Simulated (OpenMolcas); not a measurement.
A run on Rn⁵⁺.

```yaml
Program: OpenMolcas 26.06
Method: "MS-RASPT2, IPEA 0.25 Eh, real shift 0.2 Eh (closed shells correlated: 5d)"
Basis: ANO-RCC [11s10p9d6f4g]
Scalar_Hamiltonian: DKH2, point nucleus
Active_space: 3 electrons in 9 orbitals (RAS2 6s 6p; RAS3 6d, at most 2 electrons)
State_averaging: 2S+1 = 4 odd, 1 root; 2S+1 = 2 odd, 11 roots; 2S+1 = 4 even, 3 roots; 2S+1 = 2 even, 9 roots
Spin-orbit_coupling: state interaction with AMFI integrals over the reference wave functions, term energies averaged over their components
```

First CASPT2 step and the start of its output:

```
&CASPT2
Multistate=1 1
Frozen=15 19
IPEA=0.25
Shift=0.2
MaxIter=60
WThr=0.0 0.3 0.05
PrWF=0.5
NoMix
```

```
--- CASPT2 ---
Orbital specifications:
      -----------------------

      Symmetry species                           1   2
                                                ag  au
      Frozen orbitals                           15  19
      Inactive orbitals                          5   0
      Active orbitals                            6   3
      Secondary orbitals                        66  50
      Deleted orbitals                           0   0
      Number of basis functions                 92  72
Type of calculation                        SS-CASPT2
      Fock operator                              state-specific
      IPEA shift                                 0.25
      Real shift                                 0.20
      Imaginary shift                            0.00
      The input orbitals will be transformed to quasi-canonical
Reference energy:      -23526.6038545170
      E2 (Non-variational):      -0.4573761848
      Shift correction:          -0.0128310986
      E2 (Variational):          -0.4702072834
      Total energy:          -23527.0740618004
      Residual norm:              0.0000002381
      Reference weight:           0.93971
      Contributions to the CASPT2 correlation energy
      Active & Virtual Only:         -0.0035981913
      One Inactive Excited:          -0.1455160559
      Two Inactive Excited:          -0.3082619377
::    CASPT2 Root  1     Total energy: -23527.07406180
--- CASPT2 ---
Orbital specifications:
      -----------------------

      Symmetry species                           1   2
                                                ag  au
      Frozen orbitals                           15  19
      Inactive orbitals                          5   0
      Active orbitals                            6   3
...
```

Over all roots the printed reference weights run from 0.36 to 0.95, and roots that are degenerate in the reference spread by up to 67000 cm-1.

**Question.** Did the run give usable levels, and if not, why?

**Answer.** No. The equations converged, but the reference weight falls to 0.36 for at least one root against 0.95 for the best. A drop of that size marks an intruder state, so the energies of such roots and the levels built on them can't be trusted.

Timing: the OpenMolcas run behind this took 52 s on one thread (processor not recorded).
